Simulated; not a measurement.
The numbers below are computed, except where a source is named.
Neutral zirconium, 40 electrons, occupied as [Kr] 4d2 5s2.

Level of theory: scalar-relativistic Kohn-Sham, B86b exchange with PBE correlation, spin-polarised, spherical densities, point nucleus; open shells are filled with parallel spins first (spin-orbit coupling, left out, can overturn this in heavy ions) (a radial shooting solver on a logarithmic mesh with Libxc functionals).

Energy parts (hartree):
| part | energy |
|---|---|
| total | -3599.07964 |
| kinetic | 3700.67774 |
| electron-nucleus | -8665.63058 |
| Hartree | 1480.32609 |
| exchange-correlation | -114.45288 |

Orbitals (lengths in bohr, moments of r in powers of bohr; r(90%) holds 90 % of the orbital's charge):
| orbital | occ. | eigenvalue (hartree) | <r^4> | r(90%) |
|---|---|---|---|---|
| 1s up | 1 | -655.1544 | 8.868e-06 | 0.0664 |
| 1s down | 1 | -655.1546 | 8.868e-06 | 0.0664 |
| 2s up | 1 | -90.77476 | 0.001673 | 0.251 |
| 2s down | 1 | -90.76953 | 0.001673 | 0.251 |
| 2p up | 3 | -80.94517 | 0.001202 | 0.231 |
| 2p down | 3 | -80.94136 | 0.001201 | 0.231 |
| 3s up | 1 | -14.87408 | 0.09046 | 0.678 |
| 3s down | 1 | -14.87128 | 0.09043 | 0.678 |
| 3p up | 3 | -11.67192 | 0.1019 | 0.700 |
| 3p down | 3 | -11.66883 | 0.1019 | 0.700 |
| 3d up | 5 | -6.41799 | 0.1218 | 0.728 |
| 3d down | 5 | -6.41315 | 0.1215 | 0.728 |
| 4s up | 1 | -2.01521 | 4.289 | 1.77 |
| 4s down | 1 | -1.98034 | 4.219 | 1.77 |
| 4p up | 3 | -1.20785 | 7.542 | 2.04 |
| 4p down | 3 | -1.16728 | 7.443 | 2.03 |
| 4d up | 2 | -0.14950 | 89.75 | 3.73 |
| 4d down | 0 | -0.10730 | 125.9 | 4.01 |
| 5s up | 1 | -0.17328 | 374.7 | 5.43 |
| 5s down | 1 | -0.14959 | 454.9 | 5.70 |
| 5p up | 0 | -0.05903 | 1482 | 7.64 |
| 5p down | 0 | -0.04689 | 2072 | 8.31 |

The highest occupied level is 4d up at -4.068 eV. Spin moment in Bohr magnetons: 2. For comparison, the ionisation energy in NIST's Atomic Spectra Database is 6.634 eV (measured). In exact Kohn-Sham theory the highest level is minus the ionisation energy, but local and semilocal functionals leave it too shallow, through self-interaction and a potential that decays too fast; potentials with the right tail come closer. The density falls to 0.001 e/bohr^3 at r = 5.07 bohr. Summed over all electrons, <r^2> = 65.63 bohr^2, which gives a Langevin (diamagnetic) susceptibility term of -52 x 10^-6 cm^3/mol.

The calculation behind this took 0.22 s on one thread of Arm Neoverse V2. The host was shared, so the time is rough.
